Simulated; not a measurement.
Consider the ligand exchange at a Zn–C bond: `[CH3][ZnH]` + `[OH][GeH3]` → `[ZnH][O][GeH3]` + CH₄.

Calculated with an electronic-structure code (gas phase, PBE0-D4/def2-TZVP geometries, no zero-point term in ΔE). CBS: MP2 limit from def2 TZ/QZ plus the TZ coupled-cluster correction, frozen cores. This one scheme is used for every species. DFT in def2-TZVPP. B3LYP here is the variant with VWN-RPA as its local correlation; programs differ in this. HSE06 is defined as in plane-wave codes. For Ge outer-core shells are correlated without core-valence functions, which leaves a few kJ/mol of doubt a bond. Scalar relativity is left out up to krypton.

`[CH3][ZnH]`:

Cartesian coordinates in Å:
```
C 0.297 0.289 0.574
Zn -0.517 -0.504 -1.000
H -0.459 0.544 1.321
H 1.007 -0.400 1.039
H 0.837 1.204 0.319
H -1.165 -1.134 -2.253
```

`[OH][GeH3]`:

```xyz
6

O     1.246    0.103   -0.564
Ge   -0.408   -0.159    0.046
H     1.719    0.778   -0.073
H    -0.976   -1.254   -0.860
H    -1.222    1.145   -0.066
H    -0.359   -0.613    1.518
```

`[ZnH][O][GeH3]`:

```xyz
7

Zn   -0.840    1.633   -1.061
O    -0.598   -0.036   -0.546
Ge    0.418   -0.956    0.554
H    -1.101    3.040   -1.551
H     1.614   -0.100    1.031
H    -0.426   -1.384    1.772
H     0.933   -2.197   -0.200
```

CH₄:

Z-matrix (Å, degrees):
```
C
H 1 1.090
H 1 1.090 2 109.5
H 1 1.090 2 109.5 3 -120.0
H 1 1.090 2 109.5 3 120.0
```

CCSD(T)/CBS gives -21.0 kcal/mol.

(1) Another level gave -23.4 kcal/mol. Which?
A. HF/def2-TZVPP
B. HSE06/def2-TZVPP
C. B3LYP-D4/def2-TZVPP
D. SCS-MP2/def2-TZVPP

Largest T1 diagnostic among the species: 0.016.

Answers

(1) A. HF/def2-TZVPP -23.4, B3LYP-D4 -20.8, HSE06 -18.4, SCS-MP2/def2-TZVPP -22.0 kcal/mol.

In def2-TZVPP, CCSD(T) changes the Hartree–Fock value by +2.6 kcal/mol (the triples alone add +0.1 kcal/mol) and MP2 by +2.3 kcal/mol. From BLYP to BHLYP (50 % exact exchange), in def2-TZVPP and without D4, ΔE moves by −1.1 kcal/mol. At CCSD(T), def2-SVP lies −4.1 kcal/mol from the extrapolated value and def2-TZVPP +0.2 kcal/mol.

Wall-clock times of runs on species here (5 to 7 atoms): CCSD(T)/def2-SVP single point (2 runs), 0.2 to 0.45 s each; PBE0-D4/def2-TZVPP single point (4 runs), 0.25 to 2.8 s each; B3LYP-D4/def2-TZVPP single point (4 runs), 0.4 to 4.4 s each; CCSD(T)/def2-TZVPP single point (2 runs), 0.55 to 2.5 s each; PBE0-D4/def2-TZVP relaxation (4 runs), 0.85 to 45 s each; PBE0-D4/def2-TZVP vibrational analysis (4 runs), 1.7 to 86 s each. They ran on 2 to 4 threads of various Arm Neoverse and Intel Xeon processors (where recorded). Some hosts were shared with other jobs. The program was a development build.
